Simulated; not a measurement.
Program: an electronic-structure code.

input.yaml

```yaml
crystal:
  periodic: [false, false, false]
  atoms:
    - { symbol: Si, position_ang: [-0.145697, -0.019883, -0.218085] }
    - { symbol: F, position_ang: [0.366098, -0.365759, 1.362223] }
    - { symbol: O, position_ang: [1.269819, -0.236228, -1.123442] }
    - { symbol: C, position_ang: [2.344986, -1.116947, -0.758024] }
    - { symbol: H, position_ang: [2.143947, -2.14822, -1.109427] }
    - { symbol: H, position_ang: [3.259063, -0.748778, -1.252936] }
    - { symbol: H, position_ang: [2.501161, -1.133449, 0.338398] }
    - { symbol: "N", position_ang: [-0.700664, 1.546334, -0.585184] }
    - { symbol: H, position_ang: [-1.684852, 1.791992, -0.51881] }
    - { symbol: H, position_ang: [-0.072193, 2.264346, -0.935797] }
    - { symbol: O, position_ang: [-1.481395, -1.043354, -0.411897] }
    - { symbol: C, position_ang: [-1.656814, -2.297358, 0.267988] }
    - { symbol: H, position_ang: [-1.252414, -2.260734, 1.298472] }
    - { symbol: H, position_ang: [-2.73875, -2.505899, 0.306946] }
    - { symbol: H, position_ang: [-1.158896, -3.116063, -0.287325] }
basis:
  gaussian: { orbitals: "6-31G" }
hamiltonian:
  xc: lda
md:
  timestep: 0.5
  n_steps: 25
  ensemble: nve
  temperature: 3000.0
  initial_velocities: maxwell_boltzmann
  seed: 804282
  friction: 0.01
```

Command:

```bash
$ dft run input.yaml --threads 1 --pin off --max-ram 2048MiB --backend cpu --events-out ev --progress --plain --runs-dir out
```

Question: What does the program answer?

Answer: The program refused the input.

```
Error: invalid value for `md.friction`: only applies to ensemble: nvt_langevin or npt_langevin — drop it or switch ensemble
```

Time and hardware: the LDA/6-31G dynamics run behind this (15 atoms in its input) lasted 0.02 s of wall time on one thread of Intel Xeon 6975P-C (Granite Rapids). The host was shared with other jobs. The program was a development build.
